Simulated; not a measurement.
`CN[SiH2][SiH3]` + H–F → `CN[SiH2]F` + SiH₄ at 500 K and 1 bar (cleavage of the Si–Si bond).

Isolated molecules relaxed with PBE0-D4/def2-TZVP; ΔE leaves out vibrations. CBS: MP2 limit from def2 TZ/QZ plus the TZ coupled-cluster correction, frozen cores. This one scheme is used for every species. One conformer a species, not always the lowest.

```tsv
species	CCSD(T)/CBS energy (Eh)	H − E (kJ/mol)	S (J/(mol·K))
`CN[SiH2][SiH3]`	-676.32808	305.1	440.2
H–F	-100.39570	39.4	188.7
`CN[SiH2]F`	-485.32263	236.7	372.4
SiH₄	-291.46306	102.4	230.9
```

H − E and S are ideal-gas, rigid-rotor, harmonic terms from PBE0-D4/def2-TZVP, for one conformer and one mirror image of each species. 1 Eh = 2625.50 kJ/mol, R = 8.31446 J/(mol·K).

Problem. By hand: ΔE, ΔH, ΔS and ΔG.

Solution. ΔE = (-485.32263) + (-291.46306) − (-676.32808) − (-100.39570) = -0.06191 Eh = -162.5 kJ/mol. Δ(H − E) = 236.7 + 102.4 − 305.1 − 39.4 = -5.4, so ΔH = -167.9 kJ/mol. ΔS = 372.4 + 230.9 − 440.2 − 188.7 = -25.6 J/(mol·K). ΔG = -167.9 − 500 × (-25.6)/1000 = -155.1 kJ/mol.

Problem. By hand: the equilibrium constant, and the temperature at which ΔG would vanish if ΔH and ΔS stayed fixed.

Solution. log₁₀ K = −ΔG/(RT ln 10) = 16.2. ΔG = 0 at ΔH/ΔS = 6559 K, far beyond where these terms or the molecules hold.

ΔH outweighs TΔS. A doubt of 5 kJ/mol in ΔE shifts log₁₀ K by 0.5 here. Other conformers and mirror images would add mixing entropy, several J/(mol·K) or more a flexible species. These are equilibria of isolated gas molecules and say nothing of rates. Largest T1 diagnostic: 0.012 (customary marks: 0.02 for closed shells, 0.045 for open ones).

Wall times of runs on species here (2 to 13 atoms): PBE0-D4/def2-TZVP relaxation (4 runs), 0.76 to 42 s each; PBE0-D4/def2-TZVP vibrational analysis (4 runs), 1.2 s to 3.2 min each. They ran on 2 to 4 threads of AMD EPYC 7R13 (where recorded). Some hosts were shared, so the times are rough. The program was a development build.
